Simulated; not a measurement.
Reaction (redistribution): `N[SiH](N)O` + `COB(Cl)Cl` → `N[SiH](N)Cl` + `COB(O)Cl`

Isolated molecules relaxed with PBE0-D4/def2-TZVP; ΔE leaves out vibrations. CCSD(T)/CBS is the MP2 limit (def2-TZVPP, def2-QZVPP) plus CCSD(T) − MP2 in def2-TZVPP, frozen cores. This one scheme is used for every species. One conformer a species, not always the lowest.

```json
{"species": "`N[SiH](N)O`", "MP2/def2-QZVPP energy (Eh)": "-477.29116"}
{"species": "`COB(Cl)Cl`", "MP2/def2-QZVPP energy (Eh)": "-1059.36317"}
{"species": "`N[SiH](N)Cl`", "MP2/def2-QZVPP energy (Eh)": "-861.27970"}
{"species": "`COB(O)Cl`", "MP2/def2-QZVPP energy (Eh)": "-675.39152"}
```

Problem. Work out ΔE.

Solution. ΔE = (-861.27970) + (-675.39152) − (-477.29116) − (-1059.36317) = -0.01689 Eh = -10.6 kcal/mol. CCSD(T)/CBS gives -11.1 kcal/mol.

Largest T1 diagnostic among the species: 0.012.

From PBE to PBE0 (25 % exact exchange), in def2-TZVPP and without D4, ΔE moves by −0.8 kcal/mol. In def2-TZVPP, CCSD(T) changes the Hartree–Fock value by +2.8 kcal/mol (the triples alone add +0.5 kcal/mol) and MP2 changes it by +3.1 kcal/mol.

Wall times of runs on species here (8 to 10 atoms): PBE0-D4/def2-TZVPP single point (4 runs), 3.6 to 5.5 s each; PBE0-D4/def2-TZVP vibrational analysis (3 runs), 2.4 to 2.7 min each. They ran on 2 threads of AMD EPYC 7R13 (where recorded). Some hosts were shared with other jobs. The program was a development build.
